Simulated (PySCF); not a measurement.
Isomers of C2H5BrOSi and their computed core-level spectra.

Theory: PySCF, delta-SCF UKS SCAN, pcX-2 on the ionised atom, pcseg-1 elsewhere, spin-free X2C. Geometries: PBE0-D3(BJ)/def2-SVP; isolated species, one conformer each.

Line lists (1s up to Mg, 2p3/2 beyond, nothing for Br; areas count atoms within a level, one atom standing for each set equivalent by bonding):
1. C 1s: 291.22 (area 1), 292.44 (area 1) eV; O 1s: 538.83 eV; Si 2p3/2: 107.76 eV
2. C 1s: 291.31 (area 1), 293.35 (area 1) eV; O 1s: 538.14 eV; Si 2p3/2: 107.81 eV
3. C 1s: 290.25 (area 1), 292.49 (area 1) eV; O 1s: 538.92 eV; Si 2p3/2: 108.44 eV

Structures:
A. `CC(=O)[SiH2]Br`
B. `[SiH3]O/C=C\Br`
C. `C=CO[SiH2]Br`

Task: Which list belongs to which compound?

Result: 
- 1 = B: another candidate has the same counts of sites, so positions decide. C 1s: 291.22 alkene CH carbon, 292.44 vinylic carbon bearing oxygen; O 1s: 538.83 silyl ether oxygen; Si 2p3/2: 107.76 oxygen-bound silicon.
- 2 = A: another candidate has the same counts of sites, so positions decide. C 1s: 291.31 methyl carbon next to a carbonyl, 293.35 carbonyl carbon; O 1s: 538.14 carbonyl oxygen; Si 2p3/2: 107.81 SiH2 silicon.
- 3 = C: another candidate has the same counts of sites, so positions decide. C 1s: 290.25 terminal =CH2 carbon, 292.49 vinylic carbon bearing oxygen; O 1s: 538.92 silyl ether oxygen; Si 2p3/2: 108.44 oxygen-bound silicon.

Spin–orbit coupling isn't in the SCF: each 2p doublet comes from a relaxed spin-free hole plus a matrix of the shell (mean-field spin–orbit coupling and the ground-state 2p splitting), with 2p3/2 averaged over its two sublevels. 1 of these hole states is spin-contaminated (⟨S²⟩ 0.86, against 0.75; counted from 0.85) and less certain.

Cost: 3 timed runs behind this (inputs of 10 atoms) took 30 to 74 s of wall time each, on one thread of Arm Neoverse N1 or Intel Xeon at 2.5 GHz (where recorded). Some hosts were shared with other jobs, which can slow a run.
